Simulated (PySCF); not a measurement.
Heavy-atom effects in `F[C](F)(F)[Bi]([C](F)(F)F)[C](F)(F)F`, C3BiF9

Bonds: Bi1-C2 2.323 Å, Bi1-C6 2.321 Å, Bi1-C10 2.324 Å, C2-F3 1.336 Å, C2-F4 1.335 Å, C2-F5 1.327 Å, C6-F7 1.336 Å, C6-F8 1.335 Å, C6-F9 1.327 Å, C10-F11 1.336 Å, C10-F12 1.327 Å, C10-F13 1.336 Å.

Level of theory for the GIAO shieldings: PBE0/pcSseg-1 (x2c-TZVPall-2c with s functions decontracted on Bi), gas phase, Gaussian nuclear model, PBE0-D3(BJ)/def2-SVP geometry (PySCF 2.14 with density-fitted X2C routines).

Equivalent atoms are averaged.

Isotropic shieldings, scalar-relativistic X2C:
```json
{"atoms": "Bi1", "σ (ppm)": "4945"}
{"atoms": "F3/F4/F5/F7/F8/F9/F11/F12/F13", "σ (ppm)": "219.6"}
{"atoms": "C2/C6/C10", "σ (ppm)": "43.1"}
```

Q: What does spin–orbit coupling add to each value?

A: 
```json
{"atoms": "Bi1", "place against the nearest atom past Zn": "itself", "spin change": "+3687", "σ, full (ppm)": "8632"}
{"atoms": "F3/F4/F5/F7/F8/F9/F11/F12/F13", "place against the nearest atom past Zn": "2 bonds away", "spin change": "-6.6", "σ, full (ppm)": "213.1"}
{"atoms": "C2/C6/C10", "place against the nearest atom past Zn": "bonded", "spin change": "-43.2", "σ, full (ppm)": "0.0"}
```

Spin change: spin–orbit X2C less spin-free X2C; at a heavy nucleus it also holds the spin-dependent field terms, which shield all compounds of the element alike (a few ppm at F already). At C2/C6/C10 (bonded): deshielded by 43.2 ppm, so its chemical shift rises against a spin-free estimate.

Q: How much does spin–orbit coupling lower the total energy, and what happens to the HOMO–LUMO gap?

A: With screened-nuclear spin–orbit coupling the energy falls by 729.9 eV, nearly all of it in the cores of the heavy atoms; the gap goes from 6.73 to 6.14 eV.

Of two timed runs behind this (inputs of 13 atoms), the shorter needed 3.7 min of wall time and the longer 13 min, on one thread of AMD EPYC 7R43. The hosts were shared with other jobs.
